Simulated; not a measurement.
Reaction (cleavage of the B–Si bond): `B[SiH]1CC1=C` + `S[CH2][GeH3]` → `BS[CH2][GeH3]` + `C=C1C[SiH2]1`

Gas-phase electronic energies from the program, PBE0-D4/def2-TZVP geometries. CCSD(T)/CBS is the MP2 limit (def2-TZVPP, def2-QZVPP) plus CCSD(T) − MP2 in def2-TZVPP, frozen cores. Functionals use def2-TZVPP. For Ge outer-core shells are correlated without core-valence functions, which leaves a few kJ/mol of doubt a bond. Scalar relativity is left out up to krypton. Each species was taken in one conformer, which may not be the lowest.

Question: Is it downhill or uphill in electronic energy at CCSD(T)/CBS, and by how much? (Best estimate.)

Answer: the program gave: Downhill: ΔE = -1.16 eV.

Question: What do these levels give: PBE-D4, ωB97M-V, PBE, PBE0, HF/def2-TZVPP, SCS-MP2/def2-TZVPP, CCSD(T)/def2-TZVPP, HF/def2-QZVPP, MP2/def2-QZVPP, SCS-MP2/def2-QZVPP, MP2/CBS(def2), CCSD/CBS(def2)? (Estimate.)

Answer: Computed: PBE-D4 -1.08, ωB97M-V -1.20, PBE -1.07, PBE0 -1.12, HF/def2-TZVPP -1.18, SCS-MP2/def2-TZVPP -1.21, CCSD(T)/def2-TZVPP -1.16, HF/def2-QZVPP -1.18, MP2/def2-QZVPP -1.23, SCS-MP2/def2-QZVPP -1.21, MP2/CBS(def2) -1.23, CCSD/CBS(def2) -1.16 eV.

Largest T1 diagnostic among the species: 0.016.

From PBE to PBE0 (25 % exact exchange), in def2-TZVPP and without D4, ΔE moves by −0.04 eV.

Wall-clock times of runs on species here (9 to 12 atoms): PBE-D4/def2-TZVPP single point (4 runs), 2.4 to 3.6 s each on 2 to 4 threads; PBE0-D4/def2-TZVP vibrational analysis (2 runs), 2.2 to 2.3 min each on 2 threads. They ran on Arm Neoverse V1 or Arm Neoverse V2. The hosts were shared, so the times are rough. The program was a development build.
